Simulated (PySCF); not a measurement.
In(NH2Me)Cl3, CH₅Cl₃InN.
Structure used (PBE0-D3(BJ)/def2-SVP), in Å, numbered top down from 1:
```
atom  x, y, z in Å
In1   -0.1408   -0.4367   -1.6682
N2    -0.2427   -0.4555    0.6155
C3     0.3637    0.7387    1.2157
H4     0.2100   -1.3096    0.9459
H5    -1.2289   -0.5381    0.8698
H6     0.3007    0.7331    2.3142
H7     1.4173    0.7900    0.9092
H8    -0.1489    1.6273    0.8228
Cl9    2.1967   -0.3476   -1.9035
Cl10  -1.3339    1.5527   -2.0286
Cl11  -1.2952   -2.4397   -2.0619
```

Computed, not measured: PBE0-D3(BJ)/def2-SVP geometry optimisation, gas phase, def2 core potentials past Kr (PySCF).

Masses are those of the commonest isotopes; rigid-rotor values at the optimised geometry. 

Question: Give the principal moments of inertia and the rotational constants in GHz.

Answer: Ia = 475.83, Ib = 530.99, Ic = 623.01 u·Å²; 505379 MHz·u·Å²/I gives 1062, 951.8 and 811.2 MHz, that is A = 1.0621, B = 0.9518, C = 0.8112 GHz.

Question: What kind of rotor is it?

Answer: An asymmetric top. Ray's parameter κ = (2B − A − C)/(A − C) = 0.121; −1 is the prolate and +1 the oblate limit.

Question: What does the inertial defect say?

Answer: Not planar: Δ = Ic − Ia − Ib = -383.82 u·Å². For a rigid frame Δ = −2 Σ m c², so Σ m c² = 191.91 u·Å² lies off the ab plane: 24.77 from hydrogen and 167.14 from heavier atoms. The atom farthest from that plane is 2.94 Å away.

Question: Which types of transition are allowed, and where do some lines up to J = 5 fall?

Answer: The dipole components are |μa| = 2.65 D, |μb| = 0.32 D, |μc| = 5.63 D. Intensities carry the squares of the components, which stand as 0.22 : 0.00 : 1.00 (a : b : c). Some lines, for components of 0.1 D or more:

| type | branch | J(Ka,Kc) | MHz | lower level (cm⁻¹) |
| --- | --- | --- | --- | --- |
| a | Q | 2(1,1) ← 2(1,2) | 422 | 0.175 |
| b | Q | 3(3,0) ← 3(2,1) | 679 | 0.387 |
| b | Q | 2(2,1) ← 2(1,2) | 753 | 0.175 |
| b | Q | 3(1,2) ← 3(0,3) | 827 | 0.343 |
| b | Q | 5(4,1) ← 5(3,2) | 882 | 0.959 |
| b | Q | 3(2,2) ← 3(1,3) | 1002 | 0.343 |
| b | Q | 4(3,2) ← 4(2,3) | 1101 | 0.610 |
| b | Q | 4(4,1) ← 4(3,2) | 1190 | 0.647 |
| a | Q | 4(1,3) ← 4(1,4) | 1243 | 0.566 |
| b | Q | 5(5,1) ← 5(4,2) | 1481 | 0.986 |
| c | R | 1(1,0) ← 0(0,0) | 2014 | 0.000 |
| a | R | 3(2,1) ← 2(2,0) | 5507 | 0.203 |
| a | R | 4(1,4) ← 3(1,3) | 6673 | 0.343 |
| a | R | 4(2,3) ← 3(2,2) | 6990 | 0.377 |
| a | R | 4(1,3) ← 3(1,2) | 7102 | 0.371 |
| b | R | 4(3,2) ← 3(2,1) | 7799 | 0.387 |
| c | R | 4(2,3) ← 3(1,3) | 7992 | 0.343 |
| b | R | 5(3,2) ← 4(4,1) | 8165 | 0.687 |
| b | R | 4(4,1) ← 3(3,0) | 8310 | 0.409 |
| b | R | 4(4,0) ← 3(3,1) | 8349 | 0.408 |
| a | R | 5(4,1) ← 4(4,0) | 9038 | 0.687 |
| a | R | 5(3,2) ← 4(3,1) | 9193 | 0.652 |
| b | R | 5(3,3) ← 4(2,2) | 9350 | 0.632 |
| c | R | 5(3,3) ← 4(2,3) | 10002 | 0.610 |

Whether it is a minimum is left open (no frequencies). Constants of a rigid frame at the computed geometry: no zero-point averaging, no centrifugal distortion. A rigid rotor knows nothing of internal rotation, which can split or shift real lines. Quadrupole hyperfine structure (14N, 35Cl) is left out.

The PBE0-D3(BJ)/def2-SVP geometry optimisation behind this (11 atoms in its input) took 57 s of wall time on one thread of Intel Xeon 6975P-C, with a peak memory of 0.52 GiB. The host was shared with other jobs, which can slow a run.
